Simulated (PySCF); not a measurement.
## From orbital energies to the Hartree-Fock energy

System: lithium fluoride (FLi), singlet, at a GFN2-xTB geometry (such geometries of metal compounds can be far from the true shape). Level: HF/STO-3G (PySCF). Sums are taken with unrounded values, so a last digit can differ.

Occupied orbital energies (Eh, each doubly occupied): -25.79775, -2.34518, -1.32167, -0.38295, -0.34537, -0.34537. One-electron energy -168.45010 Eh, nuclear repulsion 9.39629 Eh.

Q: Work out the total energy, and say why twice the sum of orbital energies isn't the electronic energy.

A: Twice the sum of the occupied levels is -61.07661 Eh. It holds the one-electron energy once and the electron-electron energy twice, since each pair is counted from both sides: 2Σε = E1 + 2 E2. So E2 = (-61.07661 - (-168.45010))/2 = 53.68675 Eh, and E = E1 + E2 + E_nuc = -105.36706 Eh. PySCF's converged energy is -105.36706 Eh.
